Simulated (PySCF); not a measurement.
These compounds are isomers of formula C9H7N3.

A. SMILES c1ccccc1-c1ncncn1
B. `c1ccc(-c2cnnnc2)cc1`
C. `Cn1nc(C#N)c2ccccc21`

Spectrum 1. ¹H NMR (300 MHz, computed): δ 8.34 (d, 1H), 7.82 (m, 1H), 7.73 (m, 1H), 7.68 (m, 1H), 4.31 (s, 3H). ¹³C{¹H} NMR (computed): δ 144.2 (C), 135.1 (C), 131.9 (CH), 128.2 (CH), 126.6 (CH), 121.7 (C), 118.9 (C), 113.4 (CH), 37.7 (CH3).

Spectrum 2. ¹H NMR (300 MHz, computed): δ 9.41 (s, 2H), 7.94 (m, 2H), 7.94 (m, 2H), 7.91 (m, 1H). ¹³C{¹H} NMR (computed): δ 150.9 (CH), 139.3 (C), 136.4 (CH), 135.8 (C), 135.7 (CH), 133.8 (CH).

Spectrum 3. ¹H NMR (300 MHz, computed): δ 9.44 (s, 2H), 9.43 (d, 2H), 7.90 (m, 1H), 7.86 (m, 2H). ¹³C{¹H} NMR (computed): δ 176.1 (C), 173.0 (CH), 140.3 (CH), 139.5 (C), 136.6 (CH), 134.1 (CH).

Theory: σ from GIAO-PBE0/pcSseg-1, geometry from GFN2-xTB, in PySCF 2.14.0 with density-fitted response routines (relativity neglected, single conformer, fast rotation and ring inversion assumed for equivalent nuclei, isolated molecule).

Shifts are taken against calculated references (same method and geometry level): ¹H (σref 31.72), ¹³C (σref 186.93) against TMS. Where no couplings were computed, multiplicities follow the n + 1 count of equivalent neighbours, and m marks all less simple cases (inequivalent or close neighbours, rings, F or P nearby). Shifts are as computed. Against solution values, carbons near 30 ppm lie about +3 ppm off and those near 130 ppm about +5 ppm. Of 1211 compounds with measured shifts, 218 miss one by over three times the rms of a fit or turn the order of signals round; such compounds aren't used in these exercises.

Which spectrum belongs to which compound?

## Answers

1–C, 2–B, 3–A.

- Spectrum 1 (C): 9 ¹³C signals; δC 131.9 is an aromatic CH; δC 128.2 is an aromatic CH.
- Spectrum 2 (B): 6 ¹³C signals; δC 150.9 is an aromatic CH next to a ring nitrogen; δC 136.4 is an aromatic CH.
- Spectrum 3 (A): 6 ¹³C signals; δC 136.6 is an aromatic CH; δC 134.1 is an aromatic CH.

Time and hardware: 3 timed runs behind this (PBE0/pcSseg-1 NMR shielding; inputs of 19 atoms) took 37 to 96 s of wall time each, on one thread (processor not recorded).
